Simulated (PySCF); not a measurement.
Species: C₅H₆O₂.
Numbering: `[OH:1][CH2:2][c:3]1[cH:4][cH:5][cH:6][o:7]1`

Cartesian coordinates in Å at the GFN2-xTB level; atoms count from 1:
```
atom  x, y, z in Å
O1    -2.4077    0.0574   -0.8714
C2    -1.6952   -0.3377    0.2800
C3    -0.2217   -0.1148    0.1516
C4     0.8347   -0.9747    0.1072
C5     1.9939   -0.1728   -0.0382
C6     1.5555    1.1123   -0.0780
O7     0.2174    1.1609    0.0371
H8    -2.1917    0.9781   -1.0606
H9    -2.0720    0.2034    1.1626
H10   -1.8908   -1.4035    0.4083
H11    0.7954   -2.0423    0.1720
H12    3.0071   -0.5119   -0.1052
H13    2.0708    2.0461   -0.1831
```

Probes without a nucleus sit at each ring's centroid and 1 Å off its mean plane on both sides; NICS is minus the shielding there, NICSzz its component along the normal. Level: GIAO PBE0/pcSseg-1 (PySCF, non-relativistic, gas phase) on the GFN2-xTB geometry, one conformer.

Ring bond lengths (Å), with Mayer bond orders in brackets: C3–C4 1.363 (1.56), C4–C5 1.417 (1.26), C5–C6 1.358 (1.61), C6–O7 1.344 (1.08), O7–C3 1.354 (1.04).

Question: What do the NICS probes read (ppm)?

Answer: 
```csv
ring,type,NICS(0),"NICS(1), two faces","NICS(1)zz, two faces",rms pucker (Å),"centre to ring atoms, mean (Å)"
C3–C4–C5–C6–O7,5-membered ring with O; formal bonds all aromatic,-11.8,-10.2 / -10.4,-26.0 / -26.6,0.00,1.16
```

Question: What can be read from them?

Answer: 
- C3–C4–C5–C6–O7: mean NICS(1)zz -26.3 ppm, shielded. The ring is flat and has no four-coordinate atom; by the NICS criterion it is aromatic.

Question: What does the geometric index give? HOMA takes Krygowski's 1993 parameters.

Answer: 
- C3–C4–C5–C6–O7: HOMA 0.43; the largest term is that of O7–C3, α(R − Ropt)² = 1.25.

Question: What is the mean of the two in-plane components of NICS at the first NICS(1) probe listed for ring C3–C4–C5–C6–O7, 1 Å off the ring?

Answer: The isotropic value is a third of the trace: (3 × -10.2 − (-26.0))/2 = -2.3 ppm.

Question: List the ring angles and the Hirshfeld charges of the ring atoms.

Answer: 
- C3–C4–C5–C6–O7: C3 109.9° (+0.050 e), C4 106.3° (-0.090 e), C5 105.9° (-0.090 e), C6 110.7° (+0.003 e), O7 107.2° (-0.065 e); sum 540.0° against 540° for a flat convex ring.

Question: How shielded are the nuclei of the rings and their hydrogens (means over atoms taken as equivalent)?

Answer: 
```tsv
atoms	environment	σ isotropic (ppm)
C3	substituted aromatic carbon	25.5
C4	aromatic CH carbon	72.2
C5	aromatic CH carbon	69.5
C6	aromatic CH next to a ring oxygen	40.0
O7	furan-type oxygen	38.1
H11	aromatic hydrogen	25.19
H12	aromatic hydrogen	25.10
H13	aromatic hydrogen	24.20
```

The PBE0/pcSseg-1 NMR shielding run behind this (13 atoms in its input) took 11 s of wall time on one thread (processor not recorded).
